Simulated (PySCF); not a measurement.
## Two-component Hartree-Fock for Mt⁹⁹⁺ (meitnerium, charge +99)

Start: [Ne]. Calculated with PySCF 2.14 in an even-tempered Gaussian basis (16 s from 110 bohr⁻², ratio 2.4; 14 p from 150 bohr⁻², ratio 2.4; 5 d from 490 bohr⁻², ratio 2.6; 4 f from 740 bohr⁻², ratio 2.6): generalised Hartree-Fock with the X2C-1e Hamiltonian and a Gaussian nucleus; one run each with spin-orbit coupling (SO) switched off, then screened by Boettger's factors.

```json
{"spinor shell": "1s1/2", "electrons": "2", "ε, spin-free (eV)": "-190544.8", "ε, screened SO (eV)": "-190356.0", "weight of nominal j (screened SO)": "1.000", "rms radius, screened SO (bohr)": "0.0114"}
{"spinor shell": "2s1/2", "electrons": "2", "ε, spin-free (eV)": "-47187.2", "ε, screened SO (eV)": "-47138.2", "weight of nominal j (screened SO)": "1.000", "rms radius, screened SO (bohr)": "0.0461"}
{"spinor shell": "2p1/2", "electrons": "2", "ε, spin-free (eV)": "-38896.4", "ε, screened SO (eV)": "-46250.4", "weight of nominal j (screened SO)": "1.000", "rms radius, screened SO (bohr)": "0.0377"}
{"spinor shell": "2p3/2", "electrons": "4", "ε, spin-free (eV)": "-38896.4", "ε, screened SO (eV)": "-36725.3", "weight of nominal j (screened SO)": "1.000", "rms radius, screened SO (bohr)": "0.0492"}
```

```json
{"quantity": "E (hartree)", "spin-free": "-27220.60300", "screened SO": "-27448.29480"}
{"quantity": "M_J", "spin-free": "0", "screened SO": "0"}
{"quantity": "⟨J²⟩", "spin-free": "0.000", "screened SO": "0.000"}
{"quantity": "⟨L²⟩", "spin-free": "0.000", "screened SO": "0.235"}
{"quantity": "⟨S²⟩", "spin-free": "0.000", "screened SO": "0.235"}
```

Breit and QED terms are absent; they matter most for the inner s and p1/2 levels.

Densities and radii are taken from the X2C orbitals without a picture-change correction, which distorts them close to the nucleus.

Without spin-orbit coupling the j labels of p, d and f shells carry no meaning; the spin-free column gives the mean over the occupied spinors of each nl shell.
